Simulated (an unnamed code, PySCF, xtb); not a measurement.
Gas-phase reaction R1 → P1, each structure at its B3LYP-D3(BJ)/def2-TZVP stationary point, reached from a drawn start; harmonic modes at that level show minima.
R1, Ge2H8O2 (SMILES O.[GeH3][O][GeH3]) (charge 0, multiplicity 1):
```xyz
12

O     -0.09730     0.30417    -0.10317
Ge    -1.55458     0.03369     0.91109
H     -1.24466    -1.07246     1.93527
H     -2.65448    -0.37930    -0.07209
H     -1.88809     1.35589     1.62798
Ge     1.52443     0.84153     0.45090
H      1.36162     2.20571     1.14803
H      2.36786     0.94555    -0.82375
H      2.08158    -0.20375     1.43345
O      0.14340    -1.70929    -2.08692
H      0.03625    -0.96732    -1.46732
H     -0.07594    -1.35441    -2.95338
```
P1, Ge2H8O2 (SMILES [OH][GeH3].[OH][GeH3]) (charge 0, multiplicity 1):
```csv
atom,x (Å),y (Å),z (Å)
Ge,-1.7913,-0.7074,1.0268
H,-2.5475,-1.9601,1.5061
H,-1.8735,-0.5234,-0.4882
H,-2.2550,0.5369,1.8008
O,-0.0243,-0.9708,1.3273
H,0.1812,-1.1885,2.2418
Ge,1.5207,0.8332,-1.6463
H,1.6907,2.1632,-2.3933
H,0.4540,-0.0485,-2.3324
H,2.8565,0.0630,-1.5799
O,0.9781,1.2921,-0.0080
H,0.8105,0.5100,0.5453
```

P less R. No zero-point or thermal terms; no spin–orbit coupling. One arrangement of each flexible species, with no search for the lowest. No counterpoise correction.

Cores are frozen in the correlated methods. In cc and def2 sets filled d and f shells under p-block atoms count as core.

Programs: unnamed code (Gaussian orbitals); PySCF for the D3/D4 terms; xtb for the GFN methods. Each number belongs to the level named beside it.

Problem. One of these levels gives 5.6 kJ/mol for the reaction energy. Which?
(A) CAM-B3LYP-D4/def2-TZVPPD
(B) SVWN5/def2-TZVPPD
(C) B2PLYP-D3(BJ)/def2-TZVPPD
(D) GFN2-xTB

Solution. B, SVWN5/def2-TZVPPD. The others give -38.3 (GFN2-xTB), 8.5 (CAM-B3LYP-D4/def2-TZVPPD), 11.2 (B2PLYP-D3(BJ)/def2-TZVPPD)

The unnamed code is an electronic-structure program.
